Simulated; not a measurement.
Hf(C5H4Me)2(CCH)2 (C₁₆H₁₆Hf). Total charge 0; triplet. Geometry PBE-D4/def2-SVP, that of the neutral singlet; atoms count from 1.

Cartesian coordinates in Å:
```
Hf -0.281 -0.118 -0.120
C 1.670 -1.777 -0.308
C 1.730 -2.989 0.572
C 1.055 -1.692 -1.599
C 1.224 -0.369 -2.100
C 1.951 0.379 -1.120
C 2.229 -0.491 -0.025
H 1.783 -2.701 1.640
H 2.626 -3.602 0.339
H 0.833 -3.624 0.433
H 0.526 -2.510 -2.102
H 0.873 0.003 -3.070
H 2.264 1.428 -1.205
H 2.763 -0.222 0.893
C -0.926 2.340 0.131
C -0.083 3.299 0.919
C -0.823 2.060 -1.266
C -1.846 1.128 -1.624
C -2.601 0.838 -0.448
C -2.027 1.568 0.631
H 0.091 2.926 1.947
H -0.585 4.288 0.995
H 0.903 3.465 0.442
H -0.090 2.506 -1.950
H -2.029 0.716 -2.625
H -3.449 0.148 -0.381
H -2.356 1.542 1.676
C -1.548 -1.930 -0.164
C -2.226 -2.967 -0.104
H -2.824 -3.868 -0.036
C 0.177 0.039 2.042
C 0.406 0.082 3.261
H 0.593 0.104 4.327
```

In the def2 sets Hf takes a core potential; there is no spin–orbit coupling. Single mean-field runs in def2-TZVP are fitted with def2-universal-jkfit. At PBE0-D4/def2-TZVP a singlet of charge 0 lies 3.44 eV below the triplet at the same geometry.

Question: Estimate the Mulliken populations of the heavy atoms from the PBE0/def2-TZVP orbitals of the program.

Answer: 
| atom | charge (e) | spin (α − β) | d electrons |
| --- | --- | --- | --- |
| Hf1 | 0.41 | 0.66 | 2.39 |
| C2 | 0.11 | 0.31 | – |
| C3 | -0.42 | -0.02 | – |
| C4 | -0.18 | -0.01 | – |
| C5 | -0.09 | 0.09 | – |
| C6 | -0.14 | 0.07 | – |
| C7 | -0.17 | -0.01 | – |
| C15 | 0.08 | 0.01 | – |
| C16 | -0.42 | -0.01 | – |
| C17 | -0.13 | 0.14 | – |
| C18 | -0.15 | 0.00 | – |
| C19 | -0.14 | 0.06 | – |
| C20 | -0.15 | 0.13 | – |
| C28 | -0.20 | -0.11 | – |
| C29 | -0.32 | 0.41 | – |
| C31 | -0.18 | -0.11 | – |
| C32 | -0.32 | 0.40 | – |
Mulliken values depend strongly on the basis.

Question: Where does the spin sit?

Answer: Summed by element: Hf 0.66, C 1.34, H 0.00, of 2 unpaired in all. Largest on single atoms: Hf1 0.66, C29 0.41, C32 0.40.

Question: And the Mayer bond orders between heavy atoms (over 0.3)?

Answer: Hf1–C4 0.33 (2.54 Å); Hf1–C7 0.31 (2.54 Å); Hf1–C17 0.35 (2.52 Å); Hf1–C28 0.94 (2.21 Å); Hf1–C31 0.97 (2.22 Å); C2–C3 0.94 (1.50 Å); C2–C4 1.16 (1.43 Å); C2–C7 1.16 (1.43 Å); C4–C5 1.37 (1.42 Å); C5–C6 1.17 (1.43 Å); C6–C7 1.39 (1.43 Å); C15–C16 0.92 (1.50 Å); C15–C17 1.19 (1.43 Å); C15–C20 1.24 (1.43 Å); C17–C18 1.15 (1.43 Å); C18–C19 1.35 (1.43 Å); C19–C20 1.25 (1.42 Å); C28–C29 2.36 (1.24 Å); C31–C32 2.37 (1.24 Å).
